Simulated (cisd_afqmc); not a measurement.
Input (AFQMC/CISD/cc-pV(D+d)Z; cisd_afqmc is a phaseless AFQMC code with CISD trial states that reads the integrals written by the unnamed code): A basis named .json is the Basis Set Exchange file of that set.

Unnamed-code input:
```python
import cisd_afqmc

open("ham.yaml", "w").write("""\
crystal:
  periodic: [false, false, false]
  atoms:
    - {symbol: Si, position_ang: [-0.53705381, -0.58468761, 0.45509426]}
    - {symbol: S, position_ang: [0.59989124, 0.65309838, -0.50834210]}
    - {symbol: H, position_ang: [-0.34490191, -0.99936791, 1.87143345]}
    - {symbol: H, position_ang: [-1.73460456, -1.26457966, -0.10927957]}
basis:
  gaussian:
    orbitals: cc-pV_D+d_Z.json
magnetization: {spin_polarized: false}
correlation: {method: ccsd, electrons: outside_noble_gas, hamiltonian_folder: ham}
""")
rep = cisd_afqmc.dft("ham.yaml")
e_ccsd = rep["correlation"]["coupled_cluster"]["energy"]["hartree"]
out = cisd_afqmc.run("ham", e_ccsd, trial="CISD", walkers=2000, populations=1, threads=12, dt=0.005, steps=40, early=24, settle=10, least=100,
    cut=5e-5, rank_cut=2e-4, target=0.0004, seconds=1000, seed=4, memory=62639, gpu=True)
```

Output:

```
orbitals 46, occupied [6], factors 276 of 570, rank of the doubles 102 of 240
E(HF) = -687.635848
E(CCSD) on the cut factors = -687.890548, shift to the whole factors -0.000012
Energy of the trial state on the determinant = -687.890486
  tau behind 7.2 of longer steps, mean of the populations' last blocks
   2.0  -687.90090
   4.0  -687.90192
   6.0  -687.90098
   8.0  -687.90158
  10.0  -687.90124
  12.0  -687.90181
  14.0  -687.90113
  16.0  -687.90176
  18.0  -687.90085
  20.0  -687.90215
  22.0  -687.90224
blocks 100 (0 outliers left out), error by blocks joined: 1: 0.00009, 2: 0.00012, 4: 0.00014, 8: 0.00016
E(AFQMC/CISD) = -687.90157 +/- 0.00016
```
